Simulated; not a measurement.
Reactions of C4H7NO, SMILES `CC(=N)C(C)=O`.

Isolated molecules relaxed with PBE0-D4/def2-TZVP; ΔE leaves out vibrations. CBS: MP2 limit from def2 TZ/QZ plus the TZ coupled-cluster correction, frozen cores. This one scheme is used for every species. Elements past krypton have def2 core potentials. For Sn outer-core shells are correlated without core-valence functions, which leaves a few kJ/mol of doubt a bond. One conformer a species, not always the lowest.

Problem. Order these by ΔE at CCSD(T)/CBS, lowest first. (Estimate.)
A. `CC(=N)C(C)=O` → `CN/C=C/C=O`
B. `CC(=N)C(C)=O` + `OBS` → `CC(=N)SBO` + acetaldehyde
C. `CC(=N)C(C)=O` + `C=CCO` → `C=CCOC(C)=O` + `CC=N`
D. `CC(=N)C(C)=O` + `C[O][SnH2][NH2]` → `C[O][SnH]([CH3])[NH2]` + `CC(=N)C=O`
E. `CC(=N)C(C)=O` → `CCN=C=CO`
F. `CC(=N)C(C)=O` + `OBF` → `CC(=O)OBF` + `CC=N`

Solution. C (-34.1 kJ/mol), D (0.0 kJ/mol), F (+13.2 kJ/mol), B (+30.3 kJ/mol), A (+48.7 kJ/mol), E (+160.1 kJ/mol).

Largest T1 diagnostic: 0.015, for `CN/C=C/C=O`.

Wall times of runs on species here: PBE0-D4/def2-TZVP vibrational analysis (10 runs), 20 s to 3.7 min each. They ran on 2 to 4 threads of various Arm Neoverse and Intel Xeon processors (where recorded). Some shared hosts; development build.
